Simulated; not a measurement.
`O=[CH][SnH3]` + `CCN` → `CC[NH][SnH3]` + `C=O`  (ligand exchange at the Sn–C bond)

Program: an electronic-structure code. Geometries: PBE0-D4/def2-TZVP. ΔE: electronic, gas phase. CCSD(T)/CBS is the MP2 limit (def2-TZVPP, def2-QZVPP) plus CCSD(T) − MP2 in def2-TZVPP, frozen cores. This one scheme is used for every species. DFT in def2-TZVPP. Elements past krypton have def2 core potentials. For Sn outer-core shells are correlated without core-valence functions, which leaves a few kJ/mol of doubt a bond. Each species was taken in one conformer, which may not be the lowest.

CCSD(T)/CBS gives -21.5 kJ/mol.

(1) Another level gave -8.4 kJ/mol. Which?
A. CAM-B3LYP-D4/def2-TZVPP
B. BLYP-D4/def2-TZVPP
C. SCS-MP2/def2-TZVPP
D. HF/def2-TZVPP

Largest T1 diagnostic among the species: 0.016.

## Answers

(1) B. BLYP-D4 -8.4, CAM-B3LYP-D4 -14.9, SCS-MP2/def2-TZVPP -25.6, HF/def2-TZVPP -20.9 kJ/mol.

From r2SCAN to r2SCAN0 (25 % exact exchange), in def2-TZVPP and without D4, ΔE moves by −3.0 kJ/mol. Leaving LDA and LC-ωPBE aside and taking each functional with its dispersion term where it has one, the values, not all of them listed here, spread over 14.1 kJ/mol, from BHLYP-D4 to PBE-D4.

CCSD(T)/CBS has its own doubt, a few kJ/mol and more with outer-core shells, so smaller differences from it don't rank the levels.

Wall times of runs on species here (4 to 13 atoms): BLYP-D4/def2-TZVPP single point (4 runs), 0.35 to 2.5 s each; PBE0-D4/def2-TZVP vibrational analysis (4 runs), 4 s to 3.5 min each. They ran on 2 to 4 threads of Arm Neoverse V1 or Arm Neoverse V2 (where recorded). Some hosts were shared with other jobs. The program was a development build.
